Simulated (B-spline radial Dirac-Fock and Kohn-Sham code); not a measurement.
**Form factor and incoherent scattering function of Md**

System: neutral mendelevium, [Rn] 5f12 6d1 7s2 (not the ground configuration).

These are calculated numbers from a radial finite-basis atomic code; the model is Dirac-Fock densities. f₀ is the Fourier transform of the spherical electron density, S the Waller-Hartree incoherent function, and s = sin θ/λ.

```
s (Å⁻¹)       f₀       S
      0  101.000   0.000
   0.05   99.401   2.083
    0.1   95.631   5.716
   0.15   91.110   9.182
    0.2   86.376  12.487
   0.25   81.588  15.501
    0.3   76.895  18.264
   0.35   72.437  20.886
    0.4   68.308  23.402
   0.45   64.540  25.797
    0.5   61.128  28.061
    0.6   55.247  32.262
    0.7   50.376  36.137
    0.8   46.271  39.722
    0.9   42.757  43.029
      1   39.703  46.099
    1.1   37.008  48.965
    1.2   34.588  51.626
    1.4   30.339  56.261
    1.6   26.657  60.001
    1.8   23.459  63.083
      2   20.756  65.766
    2.5   16.108  71.578
      3   13.594  76.496
    3.5   11.913  80.468
      4   10.404  83.526
      5    7.731  87.772
      6    5.993  90.670
```

f₀ starts at the number of electrons, 101, and has fallen to half at s ≈ 0.70 Å⁻¹. The sum of ⟨r²⟩ over the electrons is 93.40 bohr². It fixes the forward electron scattering factor, f_e(0) = (a₀/3)Σ⟨r²⟩ = 16.475 Å.
